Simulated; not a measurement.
PBE exchange is replaced step by step with exact exchange (0 % is PBE, 25 % PBE0; no dispersion term), basis def2-SVP. System: TiCp2(CO3) (C11H10O3Ti). Total charge 0; singlet. Geometry: r2SCAN-D4/def2-SVP.

Geometry of the singlet:

```xyz
25

Ti   -0.222    0.162   -0.014
C     1.893   -0.270   -1.083
C     1.751    1.133   -0.951
C     0.652    1.541   -1.758
C     0.100    0.391   -2.362
C     0.853   -0.738   -1.929
H     2.649   -0.886   -0.596
H     2.365    1.789   -0.331
H     0.258    2.555   -1.828
H    -0.794    0.362   -2.983
H     0.670   -1.777   -2.210
C     0.436   -1.872    1.039
C    -0.974   -1.793    1.145
C    -1.292   -0.679    1.964
C    -0.083   -0.063    2.359
C     0.992   -0.791    1.783
H     0.995   -2.619    0.476
H    -1.698   -2.435    0.641
H    -2.296   -0.312    2.177
H     0.000    0.857    2.940
H     2.052   -0.566    1.898
O    -0.969    1.882    0.456
C    -2.152    1.557   -0.098
O    -3.127    2.261   -0.139
O    -2.059    0.311   -0.597
```

| exact exchange (%) | HOMO (eV) | LUMO (eV) | gap (eV) |
| --- | --- | --- | --- |
| 0 | -5.61 | -4.01 | 1.60 |
| 5 | -5.91 | -3.79 | 2.12 |
| 10 | -6.14 | -3.57 | 2.56 |
| 15 | -6.36 | -3.36 | 3.01 |
| 25 | -6.82 | -2.93 | 3.89 |
| 35 | -7.27 | -2.49 | 4.78 |
| 50 | -7.95 | -1.85 | 6.10 |

Cost: 7 timed runs behind this (inputs of 25 atoms) needed 4.6 to 11 s of wall time each (median 8 s), on one NVIDIA H100 GPU, with 2 threads of AMD EPYC 7R13. Launch command: `dft run in.yaml --threads 2 --pin off --events-out ev --progress --plain --max-ram 32768MiB --backend cuda --devices 0, --max-vram 18GiB`. The hosts and some GPUs were shared with other jobs. The program was a development build.
